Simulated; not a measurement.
Effect of the nuclear size on the seaborgium ion Sg14+, [Rn] 5f6. Calculated with a radial shooting solver on a logarithmic mesh with Libxc functionals: Dirac Kohn-Sham, relativistic LDA (MacDonald-Vosko exchange, VWN5 correlation), spin-unpolarised, spherical densities, finite nucleus; open shells are shared between the two j in proportion to 2j + 1; Fermi nuclear charge, rms radius 5.97 fm. The rms radius is varied about that value; shifts are against it.

| rms radius (fm) | total energy shift (eV) | density at nucleus (e/bohr^3) | 1s1/2 shift (meV) | 2s1/2 shift (meV) | 5p1/2 shift (meV) | 6s1/2 shift (meV) | 6p1/2 shift (meV) | 6p3/2 shift (meV) | 7s1/2 (empty) shift (meV) |
|---|---|---|---|---|---|---|---|---|---|
| 5.1611 | -363 | 2.257e+07 | -132000 | -26100 | -61.0 | -147 | -14.6 | 10.3 | -54.8 |
| 5.6623 | -138 | 2.095e+07 | -50400 | -9950 | -23.3 | -56.0 | -5.59 | 3.93 | -20.9 |
| 5.9666 | 0 | 2.009e+07 | 0.000 | 0.000 | 0.000 | 0.000 | 0.000 | 0.000 | 0.000 |
| 6.3843 | 192 | 1.903e+07 | 70100 | 13800 | 32.5 | 77.7 | 7.80 | -5.47 | 29.0 |
| 6.7244 | 350 | 1.826e+07 | 128000 | 25200 | 59.5 | 142 | 14.3 | -9.97 | 52.9 |

Slopes of the eigenvalues against <r^2> in GHz/fm^2, as finite differences over the two radii next to the reference (eigenvalue slopes, not the field-shift constants of lines): 1s1/2 3350000, 2s1/2 661000, 5p1/2 1550, 6s1/2 3720, 6p1/2 372, 6p3/2 -261, 7s1/2 (empty) 1390.

Timing: 5 timed runs behind this took 0.2 s of wall time each, on one thread (processor not recorded).
